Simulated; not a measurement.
Consider the formal exchange of groups at a C–F bond: `C[SiH](F)OCF` + CH₄ → `CCO[SiH](C)F` + H–F.

Gas-phase electronic energies from the program, PBE0-D4/def2-TZVP geometries. CCSD(T)/CBS is the MP2 limit (def2-TZVPP, def2-QZVPP) plus CCSD(T) − MP2 in def2-TZVPP, frozen cores. This one scheme is used for every species. Each species was taken in one conformer, which may not be the lowest.

`C[SiH](F)OCF`:

```xyz
12

C     0.996   -0.489   -1.375
Si    0.015    0.865   -0.601
F    -1.475    0.811   -1.183
O    -0.085    0.740    1.038
C    -0.795   -0.191    1.754
F    -0.293   -1.456    1.533
H     1.054   -0.353   -2.458
H     0.542   -1.460   -1.169
H     2.013   -0.497   -0.975
H     0.557    2.217   -0.843
H    -0.680    0.026    2.818
H    -1.850   -0.212    1.460
```

CH₄:

Cartesian coordinates in Å:
```
C 0.000 0.000 0.000
H -0.385 -0.293 0.976
H -0.748 0.597 -0.521
H 0.225 -0.892 -0.585
H 0.908 0.588 0.129
```

`CCO[SiH](C)F`:

```xyz
15

C    -2.044    1.355   -0.577
C    -0.623    0.993   -0.226
O    -0.336   -0.304   -0.718
Si    1.051   -1.128   -0.499
C     1.539   -1.271    1.282
F     2.247   -0.375   -1.255
H    -2.742    0.644   -0.131
H    -2.284    2.355   -0.208
H    -2.185    1.341   -1.660
H    -0.483    1.020    0.862
H     0.074    1.716   -0.666
H     0.851   -2.432   -1.165
H     0.755   -1.766    1.860
H     1.726   -0.289    1.725
H     2.455   -1.859    1.378
```

H–F:

```xyz
2

F    -0.294    0.075   -0.346
H     0.294   -0.075    0.346
```

```csv
species,SCS-MP2/def2-QZVPP energy (Eh)
`C[SiH](F)OCF`,-643.51543
CH₄,-40.43589
`CCO[SiH](C)F`,-583.59453
H–F,-100.36288
```

Problem. Work out ΔE.

Solution. ΔE = (-583.59453) + (-100.36288) − (-643.51543) − (-40.43589) = -0.00609 Eh = -16.0 kJ/mol. CCSD(T)/CBS gives -17.2 kJ/mol.

Largest T1 diagnostic among the species: 0.011.

In def2-TZVPP, CCSD(T) changes the Hartree–Fock value by −18.7 kJ/mol (the triples alone add −0.8 kJ/mol) and MP2 changes it by −25.7 kJ/mol. The D4 term adds −5.3 kJ/mol with B3LYP and −3.0 kJ/mol with PBE0; it sums over pairs of atoms, weighted by their polarisabilities, and B3LYP, whose exchange is more repulsive, gets the larger term.

B3LYP here is the variant with VWN-RPA as its local correlation; programs differ in this.

Wall-clock times of runs on species here (2 to 15 atoms): PBE0-D4/def2-TZVPP single point (4 runs), 0.15 to 4.1 s each on 2 to 4 threads, plus one NVIDIA H100 GPU for one of the runs; CCSD(T)/def2-QZVPP single point (2 runs), 0.75 to 4.8 s each on 2 threads; CCSD(T)/def2-TZVPP single point (4 runs), 0.25 s to 4.9 min each on 2 to 4 threads, plus one NVIDIA H100 GPU for one of the runs; PBE0-D4/def2-TZVP relaxation (4 runs), 0.76 to 98 s each on 2 to 4 threads, plus one NVIDIA H100 GPU for one of the runs. They ran on AMD EPYC 7R13 or Arm Neoverse V2 (where recorded). Some hosts and some GPUs were shared with other jobs. The program was a development build.
